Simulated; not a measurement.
`[AlH2][GeH3]` + `[SiH3][AlH][SH]` → `[AlH2][S][AlH][SiH3]` + GeH₄  (cleavage of the Al–Ge bond)

Calculated with an electronic-structure code (gas phase, PBE0-D4/def2-TZVP geometries, no zero-point term in ΔE). CCSD(T)/CBS is the MP2 limit (def2-TZVPP, def2-QZVPP) plus CCSD(T) − MP2 in def2-TZVPP, frozen cores. DFT in def2-TZVPP. B3LYP here is the variant with VWN-RPA as its local correlation; programs differ in this. For Ge outer-core shells are correlated without core-valence functions, which leaves a few kJ/mol of doubt a bond. Scalar relativity is left out up to krypton. Each species was taken in one conformer, which may not be the lowest. Close contacts that the SMILES don't draw, and that count in the energies: H···Al 2.01 Å in `[AlH2][S][AlH][SiH3]`.

| level | ΔE (kcal/mol) | difference from CCSD(T)/CBS |
| --- | --- | --- |
| LDA (SPW92) | -26.9 | -1.9 |
| BLYP-D4 | -22.3 | 2.7 |
| r2SCAN-D4 | -26.3 | -1.3 |
| PBE0-D4 | -25.3 | -0.3 |
| r2SCANh-D4 | -26.4 | -1.4 |
| BHLYP-D4 | -24.4 | 0.6 |
| ωB97X-V | -24.6 | 0.4 |
| B2PLYP | -22.9 | 2.1 |
| PBE-QIDH | -26.1 | -1.1 |
| B3LYP | -20.4 | 4.6 |
| LC-ωPBE | -25.0 | 0.0 |
| HF/def2-SVP | -20.2 | 4.8 |
| HF/def2-QZVPP | -20.3 | 4.7 |
| SCS-MP2/def2-QZVPP | -25.5 | -0.5 |
| HF/CBS(def2) | -20.3 | 4.7 |
| MP2/CBS(def2) | -27.3 | -2.3 |
| CCSD(T)/CBS | -25.0 | 0 |

Largest T1 diagnostic among the species: 0.013.

At CCSD(T), def2-SVP lies +1.2 kcal/mol from the extrapolated value and def2-TZVPP +0.7 kcal/mol. From PBE to PBE0 (25 % exact exchange), in def2-TZVPP and without D4, ΔE moves by −1.0 kcal/mol.

CCSD(T)/CBS has its own doubt, a few kJ/mol and more with outer-core shells, so smaller differences from it don't rank the levels.

Wall times of runs on species here (5 to 10 atoms): CCSD(T)/def2-SVP single point (4 runs), 0.55 to 4.2 s each; r2SCAN-D4/def2-TZVPP single point (4 runs), 1.4 to 13 s each; PBE0-D4/def2-TZVP relaxation (4 runs), 2.5 s to 2.3 min each; PBE0-D4/def2-TZVP vibrational analysis (4 runs), 17 s to 4.4 min each. They ran on 2 threads of Arm Neoverse V1 or Arm Neoverse V2 (where recorded). Some hosts were shared with other jobs. The program was a development build.
